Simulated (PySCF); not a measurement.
Calculation: TPSSh-D3(BJ)/def2-TZVP // TPSS-D3(BJ)/def2-SVP in PySCF 2.14.0. Gas-phase values, no solvent. One relaxed conformer stands for a flexible species; it need not be the lowest. 

Reference species: [Ta(OH)3(CH3)2] (neutral, multiplicity 1).

```yaml
charge on the central atom (Mulliken): 1.38 e
coordination_number: 5
mean_distance_from_the_central_atom_to_its_bonded_neighbours: 2.033 Å
```

After one change: the charge on the central atom (Mulliken) drops by 0.08 e; the coordination number hardly moves; the mean distance from the central atom to its bonded neighbours rises by 0.056 Å.

**Question.** Which change was made? The new species is one of these.
A) [Ta(OH)5]
B) [Ta(OH)(CH3)4]
C) [Ta(OH)2(CH3)3]

**Answer.** C, [Ta(OH)2(CH3)3]
